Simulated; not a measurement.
Db+, 104 electrons, occupied as [Rn] 5f14 6d2 7s2. All-electron calculation, scalar-relativistic Kohn-Sham, PBE, spin-polarised, spherical densities, point nucleus; open shells are filled with parallel spins first (spin-orbit coupling, left out, can overturn this in heavy ions). Program: a radial shooting solver on a logarithmic mesh with Libxc functionals.

Unscreened Slater integrals over Kohn-Sham orbitals (eV). They are taken over the spin-up orbitals.

\begin{tabular}{lr}
integral & value \\ \hline
F0(6d,6d) & 10.848 \\
F2(6d,6d) & 5.6530 \\
F4(6d,6d) & 3.7204 \\
F0(6d,7s) & 9.3684 \\
G2(6d,7s) & 3.7345 \\
F0(6d,5f) & 13.791 \\
F2(6d,5f) & 3.8548 \\
F4(6d,5f) & 1.8957 \\
G1(6d,5f) & 1.6452 \\
G3(6d,5f) & 1.3242 \\
G5(6d,5f) & 1.0234 \\
F0(6d,6p) & 12.922 \\
F2(6d,6p) & 5.9267 \\
G1(6d,6p) & 6.3689 \\
G3(6d,6p) & 3.9698 \\
F0(7s,7s) & 8.5485 \\
F0(7s,5f) & 10.869 \\
G3(7s,5f) & 0.51575 \\
F0(7s,6p) & 10.396 \\
G1(7s,6p) & 1.2017 \\
F0(5f,5f) & 27.452 \\
F2(5f,5f) & 13.741 \\
F4(5f,5f) & 9.0414 \\
F6(5f,5f) & 6.6689 \\
F0(5f,6p) & 20.169 \\
F2(5f,6p) & 8.3694 \\
G2(5f,6p) & 4.7626 \\
G4(5f,6p) & 3.6191 \\
F0(6p,6p) & 17.358 \\
F2(6p,6p) & 9.4900 \\
\end{tabular}

Derived for the open shells (J is the average intra-shell exchange parameter used in DFT+U). 6d: Racah B = F2/49 - 5 F4/441 = 0.07319 eV, C = 35 F4/441 = 0.2953 eV, C/B = 4.03, F4/F2 = 0.658, J = (F2 + F4)/14 = 0.6695 eV.

Time and hardware: the calculation behind this needed 0.54 s of wall time on one thread (processor not recorded).
